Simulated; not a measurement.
Z-matrix (Å, degrees):
```
C
C 1 1.522
H 1 1.094 2 111.7
H 1 1.095 2 111.8 3 -120.0
H 1 1.094 2 111.7 3 119.9
Sn 2 2.157 1 113.2 3 -59.7
H 2 1.093 1 110.9 3 179.0
H 2 1.094 1 110.8 3 60.9
C 6 2.158 2 108.6 1 54.3
C 6 2.157 2 111.1 1 173.6
H 6 1.723 2 109.4 1 -65.5
C 9 1.522 6 112.3 2 60.9
H 9 1.093 6 107.9 2 -176.5
H 9 1.093 6 107.9 2 -61.8
C 10 1.522 6 113.2 2 -173.2
H 10 1.093 6 107.8 2 63.8
H 10 1.094 6 107.3 2 -50.6
H 12 1.094 9 111.7 6 -60.0
H 12 1.094 9 111.7 6 59.9
H 12 1.095 9 111.9 6 180.0
H 15 1.094 10 111.7 6 59.7
H 15 1.094 10 111.7 6 -60.2
H 15 1.095 10 111.8 6 179.7
```

Charge 0, multiplicity 1. Sn takes the def2 core potential.

List the B3LYP/def2-TZVPP orbital energies in eV. (An estimate is asked.)

Computed: Occupied: -276.60, -276.56, -276.56, -276.53, -276.53, -276.51, -137.81, -92.67, -92.64, -92.64, -26.98, -26.97, -26.96, -26.85, -26.85, -20.62, -20.37, -20.30, -16.82, -16.52, -16.37, -12.88, -12.19, -12.12, -11.85, -11.37, -11.26, -10.75, -10.25, -10.04, -10.03, -9.55, -9.53, -9.38, -7.74, -6.98, -6.97. Lowest empty: 0.41, 0.52, 0.54, 1.07, 1.48, 1.82, 2.19, 2.21.

B3LYP here is the variant with VWN-RPA as its local correlation; programs differ in this.
